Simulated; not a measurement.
Reactions of C$_{2}$H$_{6}$SeTe (`CC([SeH])[TeH]`).

Program: an electronic-structure code. Geometries: PBE0-D4/def2-TZVP. ΔE: electronic, gas phase. CCSD(T)/CBS adds triple-zeta CCSD(T) − MP2 to the extrapolated MP2 energy (def2 sets, frozen cores). This one scheme is used for every species. DFT in def2-TZVPP. B3LYP here is the variant with VWN-RPA as its local correlation; programs differ in this. def2 core potentials past Kr. For Se, Te outer-core shells are correlated without core-valence functions, which leaves a few kJ/mol of doubt a bond. Scalar relativity is left out up to krypton. Each species was taken in one conformer, which may not be the lowest.

```
                                                        reaction  B3LYP-D4 (kJ/mol)  r2SCAN-D4 (kJ/mol)  CCSD/CBS(def2) (kJ/mol)
                 `CC([SeH])[TeH]` + `BN` → `NB[SeH]` + `CC[TeH]`               -102                -111                     -105
           `CC([SeH])[TeH]` + `FCCl` → `FC(Cl)[TeH]` + `CC[SeH]`                 13                  10                       19
`CC([SeH])[TeH]` + `[NH2][AlH2]` → `[NH2][AlH][SeH]` + `CC[TeH]`               -164                -173                     -169
                    `CC([SeH])[TeH]` + H₂O → `CC(O)[SeH]` + H₂Te                 41                  37                       53
   `CC([SeH])[TeH]` + disilane → `[SiH3][SiH2][SeH]` + `CC[TeH]`               -104                -109                     -106
               `CC([SeH])[TeH]` + `CCl` → `ClC[TeH]` + `CC[SeH]`                  9                   9                       11
```

(1) Give the CCSD(T)/CBS values in the same order. (Best estimate.)

Largest T1 diagnostic: 0.013, for `[SiH3][SiH3]`.

Answers

(1) The program gave: -101, 20, -165, 57, -103, 14 kJ/mol.

Wall times of runs on species here (3 to 10 atoms): PBE0-D4/def2-TZVPP single point (16 runs), 0.2 to 8.5 s each; r2SCAN-D4/def2-TZVPP single point (16 runs), 0.45 to 9 s each; PBE0-D4/def2-TZVP relaxation (15 runs), 0.8 to 64 s each; PBE0-D4/def2-TZVP vibrational analysis (15 runs), 0.8 s to 4.3 min each. They ran on 2 to 4 threads of various AMD EPYC and Arm Neoverse processors (where recorded). Some hosts were shared with other jobs. The program was a development build.
